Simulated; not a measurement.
Program: an electronic-structure code.

Input file:

```yaml
crystal:
  periodic: [false, false, false]
  atoms:
    - { symbol: Ge, position_ang: [0.33267, 0.02939, -0.139618] }
    - { symbol: H, position_ang: [0.39837, -0.092033, 1.391676] }
    - { symbol: Cl, position_ang: [2.333118, 0.06934, -0.947836] }
    - { symbol: Cl, position_ang: [-0.64584, 1.857537, -0.754745] }
    - { symbol: Cl, position_ang: [-0.691708, -1.651564, -1.036751] }
    - { symbol: "N", position_ang: [-2.779522, -0.053954, 1.469806] }
    - { symbol: H, position_ang: [-2.661921, -0.763382, 0.735909] }
    - { symbol: H, position_ang: [-2.543744, 0.849966, 1.041927] }
    - { symbol: H, position_ang: [-2.061323, -0.245301, 2.177632] }
basis:
  gaussian: { orbitals: def2-SVP }
hamiltonian:
  xc: pbe
  dispersion: d4
neb:
  order_check: false
  images: 2
  f_tol: 0.05
  max_iterations: 8
  climbing: false
  final_atoms:
    - { symbol: Ge, position_ang: [-0.66030103, -0.19958622, -0.57114213] }
    - { symbol: H, position_ang: [-0.45673803, 1.54040612, 2.39682456] }
    - { symbol: Cl, position_ang: [1.17326829, -1.07023159, 0.20430799] }
    - { symbol: Cl, position_ang: [-0.3598525, 1.93431863, -0.65964097] }
    - { symbol: Cl, position_ang: [-0.97594892, -0.99623341, -2.54687923] }
    - { symbol: "N", position_ang: [-2.17025148, -0.51168306, 0.40164479] }
    - { symbol: H, position_ang: [-2.42923464, -1.50699805, 0.40514221] }
    - { symbol: H, position_ang: [-2.07563975, -0.18675602, 1.37288377] }
    - { symbol: H, position_ang: [-0.36520194, 0.9967626, 2.93485902] }
  initial_path: idpp
  relax_end_points: true
```

Run as:

```bash
$ dft run input.yaml --threads 4 --pin off --max-ram 5120MiB --backend cpu --events-out ev --progress --plain --runs-dir out
```

Q: Does this input run?

A: The input was rejected before any iteration.

```
Error: invalid value for `basis.gaussian`: such a run doesn't read neb.relax_end_points; remove what it names
```

Timing: the PBE-D4/def2-SVP path search behind this (9 atoms in its input) lasted 0.03 s of wall time on 4 threads of Arm Neoverse V1. The host was shared, so the time is rough. The program was a development build.
